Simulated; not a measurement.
PBE against B3LYP (VWN5) for [TaF4]+, multiplicity 1. Each level is taken at its own relaxed geometries (where no basis is named, def2-TZVP with def2 ECPs; DFT functionals carry a dispersion term only where D3 is named).

The structure compared is the lowest at B3LYP (VWN5) among those that both levels reach and that pass the checks made (modes over 15 cm⁻¹, clear bonding, no singlet with degenerate open orbitals and, where defined, T1 under 0.022 for singlets or 0.03 for open shells and <S²> within 0.1 of the pure value). Its geometry at B3LYP (VWN5):

```xyz
5

Ta     0.0000     0.0000     0.0000
F      1.1979     0.8588    -1.0548
F      0.8754    -1.1395     1.1046
F     -1.1576    -0.9332    -1.0364
F     -0.9157     1.2138     0.9865
```
Charge +1, spin multiplicity 1.

| quantity | PBE | B3LYP (VWN5) | PBE − B3LYP (VWN5) |
|---|---|---|---|
| mean F–Ta bond (Å) | 1.819 | 1.812 | +0.006 |
| highest mode (cm⁻¹) | 767 | 790 | -23 |
| harmonic zero-point energy (kcal/mol) | 5.70 | 5.84 | -0.14 |

The ab initio and DFT runs are restricted. Only some starts were tried; other isomers or loose complexes may lie lower. Modes are matched by rank, not by symmetry. 

B3LYP (VWN5) is itself an approximate functional, so these are differences between two approximations. Differences are taken before rounding.
Like structures have the same bonds, angles within 12° and torsions within 30°; open shells and d-metal species must also agree within 0.045 Å and 12 % in the top mode, and such a diatomic may not be both longer by over 0.015 Å and stiffer by over 3 % at one level, to screen out the grossest mismatches of electronic state.
Spin–orbit coupling is left out, which matters for heavy atoms.
Bonds are judged by distance (1.2 times the sum of covalent radii, 1.32 for bridging hydrogen, 1.5 where pieces are held stiffly; atoms across a flat four-ring of two O, N, S or halogen bridges, and doubly bridged s-block atoms, are not joined).
